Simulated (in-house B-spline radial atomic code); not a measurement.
Spin-orbit splittings of orbital energies (j = l + 1/2 less j = l - 1/2) and ratios of mean radii (lower j over upper j) along the 21-electron series, configuration [Ar] 3d3. Computed with a B-spline radial code for spherical atoms: Dirac-Hartree-Fock, average of the configuration, finite nuclei.

```csv
ion,Z,splitting of 3d (eV),radius ratio of 3d,splitting of 2p (eV),radius ratio of 2p,splitting of 3p (eV),radius ratio of 3p
Yb49+,70,58.863,0.98036,1063.44,0.90372,260.33,0.94401
Lu50+,71,62.969,0.97975,1134.92,0.90067,278.77,0.94223
Hf51+,72,67.289,0.97913,1210.31,0.89756,298.26,0.94041
Ta52+,73,71.83,0.9785,1289.77,0.89439,318.85,0.93854
W53+,74,76.599,0.97785,1373.49,0.89116,340.59,0.93664
Re54+,75,81.605,0.9772,1461.67,0.88786,363.53,0.9347
Os55+,76,86.856,0.97654,1554.51,0.88449,387.74,0.93271
Ir56+,77,92.359,0.97586,1652.22,0.88105,413.27,0.93068
Pt57+,78,98.124,0.97518,1755.02,0.87755,440.18,0.92861
Au58+,79,104.16,0.97448,1863.15,0.87398,468.54,0.92649
Hg59+,80,110.47,0.97378,1976.84,0.87033,498.4,0.92433
Tl60+,81,117.07,0.97306,2096.36,0.86661,529.86,0.92211
Pb61+,82,123.97,0.97234,2221.96,0.86282,562.96,0.91985
Bi62+,83,131.17,0.9716,2353.92,0.85895,597.81,0.91754
Po63+,84,138.68,0.97085,2492.54,0.855,634.47,0.91518
At64+,85,146.52,0.9701,2638.15,0.85097,673.03,0.91276
Rn65+,86,154.7,0.96933,2790.99,0.84687,713.57,0.9103
```

Problem. With what power of Z does the column «splitting of 3p (eV)» change over this range?

Solution. A fit of the logarithm of its size against log Z from Z = 70 to 86 has slope 4.90. An unscreened hydrogenic electron would give 4 at low Z; screening and relativity both raise the apparent power.

Timing: 17 timed runs behind this needed 0.35 to 0.66 s of wall time each (median 0.49 s), on one thread (processor not recorded).
